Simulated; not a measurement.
Problem. The mean radii <r> (bohr) of the occupied orbitals of an atom or ion are listed with their occupations. Calculated with a radial shooting solver on a logarithmic mesh with Libxc functionals: scalar-relativistic Kohn-Sham, r2SCAN, spin-polarised, spherical densities, finite nucleus; meta-GGA in the generalised Kohn-Sham scheme; Fermi nuclear charge, rms radius of each element as measured or else 0.836 A^(1/3) + 0.57 fm.

orbital  occ.      <r>
1s up       1  0.01554
1s down     1  0.01554
2s up       1  0.06538
2s down     1  0.06538
2p up       3  0.05968
2p down     3  0.05968
3s up       1   0.1686
3s down     1   0.1686
3p up       3   0.1710
3p down     3   0.1710
3d up       5   0.1552
3d down     5   0.1552
4s up       1   0.3700
4s down     1   0.3700
4p up       3   0.3950
4p down     3   0.3950
4d up       5   0.4141
4d down     5   0.4140
4f up       7   0.4289
4f down     7   0.4286
5s up       1   0.8098
5s down     1   0.8091
5p up       3   0.9162
5p down     3   0.9157
5d up       5    1.140
5d down     4    1.137
6s up       1    1.882
6s down     1    1.858
6p up       1    2.272
6d up       1    3.188

Name the element and its charge. Open shells, if any, are filled with parallel spins first.

Solution. Z = 84, polonium, charge +3: Po3+ in [Xe] 4f14 5d9 6s2 6p1 6d1. The 1s radius gives Z: for a bare nucleus <r> = (2 gamma + 1)/(2Z) with gamma = sqrt(1 - (Z/c)^2), 0.01536 bohr for Z = 84, and screening makes it slightly larger (0.01554 here). The occupations add up to 81, and the charge is Z minus that.

Run time: the run behind this needed 0.41 s on one thread (processor not recorded).
